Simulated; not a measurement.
Reactions of CH$_{7}$BOSSi (`OBCS[SiH3]`).

Computed with an electronic-structure code on PBE0-D4/def2-TZVP structures; ΔE is electronic, products minus reactants. CCSD(T)/CBS adds triple-zeta CCSD(T) − MP2 to the extrapolated MP2 energy (def2 sets, frozen cores). This one scheme is used for every species. Triplets are unrestricted, without spin–orbit coupling. For Ge outer-core shells are correlated without core-valence functions, which leaves a few kJ/mol of doubt a bond. Scalar relativity is left out up to krypton. One conformer a species, not always the lowest. Close contacts that the SMILES don't draw, and that count in the energies: S···B 2.13 Å in `CB[SiH](O)S`.

**Question.** Order these by ΔE at CCSD(T)/CBS, lowest first. (Estimate.)
A. `OBCS[SiH3]` → `[CH2]` (triplet) + `OBS[SiH3]`
B. `OBCS[SiH3]` → `O[SiH2]CBS`
C. `OBCS[SiH3]` + SiH₄ → `[SiH3]BCS[SiH3]` + H₂O
D. `OBCS[SiH3]` + `N[SiH3]` → `OBN[SiH3]` + `CS[SiH3]`
E. `OBCS[SiH3]` + `C=C(N)S` → `C=C(N)SBO` + `CS[SiH3]`
F. `OBCS[SiH3]` → `CB[SiH](O)S`
G. `OBCS[SiH3]` + `C#[C][GeH3]` → `C#CBO` + `[SiH3]S[CH2][GeH3]`

**Answer.** D (-27.0 kcal/mol), E (-20.9 kcal/mol), B (-13.1 kcal/mol), G (-3.0 kcal/mol), F (+4.1 kcal/mol), C (+38.8 kcal/mol), A (+86.2 kcal/mol).

Largest T1 diagnostic: 0.015, for `C#CBO`.

Wall-clock times of runs on species here (3 to 14 atoms): PBE0-D4/def2-TZVP relaxation (16 runs), 0.8 s to 2.1 min each; PBE0-D4/def2-TZVP vibrational analysis (12 runs), 0.8 s to 5.4 min each. They ran on 2 to 4 threads of various AMD EPYC, Arm Neoverse and Intel Xeon processors (where recorded). Some hosts were shared, so the times are rough. The program was a development build.
